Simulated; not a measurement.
Problem. The mean radii <r> (bohr) of the occupied orbitals of an atom or ion are listed with their occupations. Method: Dirac Kohn-Sham, PBE, spin-unpolarised, spherical densities, point nucleus; computed with a radial shooting solver on a logarithmic mesh with Libxc functionals.

| orbital | occ. | <r> |
|---|---|---|
| 1s1/2 | 2 | 0.01081 |
| 2s1/2 | 2 | 0.04451 |
| 2p1/2 | 2 | 0.03519 |
| 2p3/2 | 4 | 0.04757 |
| 3s1/2 | 2 | 0.1172 |
| 3p1/2 | 2 | 0.1092 |
| 3p3/2 | 4 | 0.1313 |
| 3d3/2 | 4 | 0.1122 |
| 3d5/2 | 6 | 0.1184 |
| 4s1/2 | 2 | 0.2521 |
| 4p1/2 | 2 | 0.2487 |
| 4p3/2 | 4 | 0.2898 |
| 4d3/2 | 4 | 0.2821 |
| 4d5/2 | 6 | 0.2934 |
| 4f5/2 | 6 | 0.2738 |
| 4f7/2 | 8 | 0.2791 |
| 5s1/2 | 2 | 0.5054 |
| 5p1/2 | 2 | 0.5179 |
| 5p3/2 | 4 | 0.6019 |
| 5d3/2 | 4 | 0.6468 |
| 5d5/2 | 6 | 0.6737 |
| 6s1/2 | 2 | 1.071 |
| 6p1/2 | 2 | 1.163 |
| 6p3/2 | 2 | 1.392 |
| 5f5/2 | 6 | 0.8422 |
| 5f7/2 | 8 | 0.8638 |
| 6d3/2 | 3 | 1.799 |
| 7s1/2 | 1 | 2.437 |
| 7d3/2 | 2 | 4.583 |

Name the element and its charge. Open shells, if any, fill j = l - 1/2 first.

Solution. Z = 106, seaborgium, charge +2: Sg2+ in [Hg] 5f14 6p4 6d3 7s1 7d2. The 1s radius gives Z: for a bare nucleus <r> = (2 gamma + 1)/(2Z) with gamma = sqrt(1 - (Z/c)^2), 0.0107 bohr for Z = 106, and screening makes it slightly larger (0.01081 here). The occupations add up to 104, and the charge is Z minus that.

The calculation behind this took 0.3 s of wall time on one thread (processor not recorded).
